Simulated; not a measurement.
Reaction (hydrogenolysis of a Ga–S bond): `C[O][Ga]([CH3])[SH]` + H₂ → `C[O][GaH][CH3]` + H₂S

Program: an electronic-structure code. Geometries: PBE0-D4/def2-TZVP. ΔE: electronic, gas phase. CBS: MP2 limit from def2 TZ/QZ plus the TZ coupled-cluster correction, frozen cores. This one scheme is used for every species. Functionals use def2-TZVPP. B3LYP here is the variant with VWN-RPA as its local correlation; programs differ in this. HSE06 is defined as in plane-wave codes. For Ga outer-core shells are correlated without core-valence functions, which leaves a few kJ/mol of doubt a bond. Scalar relativity is left out up to krypton. One conformer a species, not always the lowest.

`C[O][Ga]([CH3])[SH]`:

Cartesian coordinates in Å:
```
C -1.004 1.506 0.803
O 0.165 0.790 1.097
Ga 0.768 -0.558 0.090
C -0.155 -1.158 -1.524
S 2.622 -1.395 0.915
H -1.718 1.416 1.629
H -0.771 2.569 0.674
H -1.509 1.164 -0.111
H -0.215 -0.343 -2.249
H 0.373 -1.995 -1.981
H -1.172 -1.472 -1.283
H 2.615 -0.524 1.939
```

H₂:

Z-matrix (Å, degrees):
```
H
H 1 0.746
```

`C[O][GaH][CH3]`:

Cartesian coordinates in Å:
```
C -0.554 -0.227 1.742
O 0.346 -1.049 1.054
Ga 0.855 -0.787 -0.641
C 0.095 0.755 -1.586
H -0.075 0.197 2.633
H -1.420 -0.811 2.076
H -0.931 0.611 1.138
H 1.865 -1.873 -1.122
H -0.993 0.671 -1.638
H 0.485 0.831 -2.602
H 0.327 1.681 -1.055
```

H₂S:

```xyz
3

S     0.456   -0.391   -0.152
H     0.243    0.917   -0.363
H    -0.700   -0.526    0.515
```

```json
{"level": "revPBE-D4", "ΔE (kJ/mol)": "81.7", "difference from CCSD(T)/CBS": "1.1"}
{"level": "B97M-V", "ΔE (kJ/mol)": "68.8", "difference from CCSD(T)/CBS": "-11.8"}
{"level": "PBE0-D4", "ΔE (kJ/mol)": "78.6", "difference from CCSD(T)/CBS": "-2.0"}
{"level": "B3LYP-D4", "ΔE (kJ/mol)": "76.8", "difference from CCSD(T)/CBS": "-3.8"}
{"level": "PBE", "ΔE (kJ/mol)": "74.4", "difference from CCSD(T)/CBS": "-6.2"}
{"level": "r2SCAN0", "ΔE (kJ/mol)": "79.2", "difference from CCSD(T)/CBS": "-1.4"}
{"level": "HSE06", "ΔE (kJ/mol)": "74.2", "difference from CCSD(T)/CBS": "-6.4"}
{"level": "BHLYP", "ΔE (kJ/mol)": "67.6", "difference from CCSD(T)/CBS": "-13.0"}
{"level": "HF/def2-SVP", "ΔE (kJ/mol)": "59.3", "difference from CCSD(T)/CBS": "-21.3"}
{"level": "HF/def2-TZVPP", "ΔE (kJ/mol)": "62.5", "difference from CCSD(T)/CBS": "-18.1"}
{"level": "MP2/def2-TZVPP", "ΔE (kJ/mol)": "86.6", "difference from CCSD(T)/CBS": "6.0"}
{"level": "HF/def2-QZVPP", "ΔE (kJ/mol)": "61.0", "difference from CCSD(T)/CBS": "-19.6"}
{"level": "MP2/def2-QZVPP", "ΔE (kJ/mol)": "87.9", "difference from CCSD(T)/CBS": "7.3"}
{"level": "SCS-MP2/def2-QZVPP", "ΔE (kJ/mol)": "80.3", "difference from CCSD(T)/CBS": "-0.3"}
{"level": "HF/CBS(def2)", "ΔE (kJ/mol)": "60.8", "difference from CCSD(T)/CBS": "-19.8"}
{"level": "MP2/CBS(def2)", "ΔE (kJ/mol)": "89.7", "difference from CCSD(T)/CBS": "9.1"}
{"level": "CCSD(T)/CBS", "ΔE (kJ/mol)": "80.6", "difference from CCSD(T)/CBS": "0"}
```

Largest T1 diagnostic among the species: 0.014.

The D4 term adds +8.5 kJ/mol with B3LYP and +4.8 kJ/mol with PBE0; it sums over pairs of atoms, weighted by their polarisabilities, and B3LYP, whose exchange is more repulsive, gets the larger term. Leaving LDA and LC-ωPBE aside and taking each functional with its dispersion term where it has one, the values, not all of them listed here, spread over 13.9 kJ/mol, from B97M-V to r2SCAN-D4. At CCSD(T), def2-SVP lies −7.7 kJ/mol from the extrapolated value and def2-TZVPP −3.1 kJ/mol.

CCSD(T)/CBS has its own doubt, a few kJ/mol and more with outer-core shells, so smaller differences from it don't rank the levels.

Wall times of runs on species here (2 to 12 atoms): revPBE-D4/def2-TZVPP single point (4 runs), 0.1 to 19 s each on 2 to 4 threads, plus one NVIDIA H100 GPU for one of the runs; PBE0-D4/def2-TZVPP single point (4 runs), 0.05 to 18 s each on 2 to 4 threads, plus one NVIDIA H100 GPU for one of the runs; CCSD(T)/def2-SVP single point (4 runs), 0.1 to 15 s each on 2 to 4 threads, plus one NVIDIA H100 GPU for one of the runs; CCSD(T)/def2-QZVPP single point (3 runs), 0.15 s to 5.4 min each on 2 threads, plus one NVIDIA H100 GPU for one of the runs; PBE0-D4/def2-TZVP relaxation (4 runs), 0.15 to 72 s each on 2 to 4 threads, plus one NVIDIA H100 GPU for one of the runs; PBE0-D4/def2-TZVP vibrational analysis (4 runs), 0.15 s to 3.4 min each on 2 to 4 threads, plus one NVIDIA H100 GPU for one of the runs. The processor wasn't recorded. Some GPUs were shared, so the times are rough. The program was a development build.
